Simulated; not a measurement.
The numbers below are computed, except where a source is named.
Q: Md16+, configuration [Hg] 6p5 (not the ground configuration). Code: a radial shooting solver on a logarithmic mesh with Libxc functionals. Model: scalar-relativistic Kohn-Sham, r2SCAN, spin-unpolarised, spherical densities, finite nucleus; meta-GGA in the generalised Kohn-Sham scheme; Fermi nuclear charge, rms radius 5.89 fm (estimated from 0.836 A^(1/3) + 0.57 fm). Some entries of the table are withheld. Estimate them.

orbital  occ.  eigenvalue (hartree)  r(max) (bohr)  <1/r> (bohr^-1)
1s          2             -5392.075       0.006774            146.7
2s          2             -1058.598        0.04153            34.68
2p          6             -849.4308        0.03659            27.27
3s          2             -285.7451         0.1184            12.66
3p          6             -228.7316            (1)            10.61
3d         10                   (2)         0.1017            9.710
4s          2             -86.66452         0.2624            5.551
4p          6                   (3)         0.2848            4.757
4d         10             -51.70165         0.2872            4.288
4f         14             -35.37479         0.2453            3.950
5s          2             -29.83039         0.5303            2.607
5p          6             -23.64756            (4)            2.245
5d         10             -17.71082         0.6471            1.953
6s          2             -13.01383            (5)              (6)
6p          5             -10.83384          1.145            1.157

A: 
(1) 3p r(max) (bohr): 0.1236
(2) 3d eigenvalue (hartree): -186.1531
(3) 4p eigenvalue (hartree): -68.02996
(4) 5p r(max) (bohr): 0.5903
(5) 6s r(max) (bohr): 1.015
(6) 6s <1/r> (bohr^-1): 1.328

Run time: the calculation behind this took 0.14 s of wall time on one thread (processor not recorded).
